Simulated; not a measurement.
Values are calculated unless marked as measured or tabulated.
Effect of the nuclear size on neutral roentgenium, [Rn] 5f14 6d10 7s1. Code: a radial shooting solver on a logarithmic mesh with Libxc functionals. Model: Dirac Kohn-Sham, LDA (Slater exchange, Perdew-Wang correlation), spin-unpolarised, spherical densities, finite nucleus; Fermi nuclear charge, rms radius 6.05 fm. The rms radius is varied about that value; shifts are against it.

rms radius (fm)  total energy shift (eV)  density at nucleus (e/bohr^3)  1s1/2 shift (meV)  2s1/2 shift (meV)  6s1/2 shift (meV)  6p1/2 shift (meV)  7s1/2 shift (meV)  6d5/2 shift (meV)  7p1/2 (empty) shift (meV)
5.4167                              -480                      3.519e+07            -172000             -36200               -180              -25.6              -18.8               3.39                     -0.723
5.7254                              -248                      3.347e+07             -88600             -18700              -92.6              -13.2              -9.69               1.75                     -0.374
6.0522                                 0                      3.183e+07              0.000              0.000              0.000              0.000              0.000              0.000                      0.000
6.2338                               138                      3.099e+07              49500              10400               51.6               7.39               5.40             -0.975                      0.209
6.8148                               583                      2.858e+07             209000              43900                218               31.3               22.7              -4.11                      0.887

Slopes of the eigenvalues against <r^2> in GHz/fm^2, as finite differences over the two radii next to the reference (eigenvalue slopes, not the field-shift constants of lines): 1s1/2 5490000, 2s1/2 1160000, 6s1/2 5740, 6p1/2 820, 7s1/2 600, 6d5/2 -108, 7p1/2 (empty) 23.2.

Timing: 5 timed runs behind this took 0.22 s of wall time each, on one thread (processor not recorded).
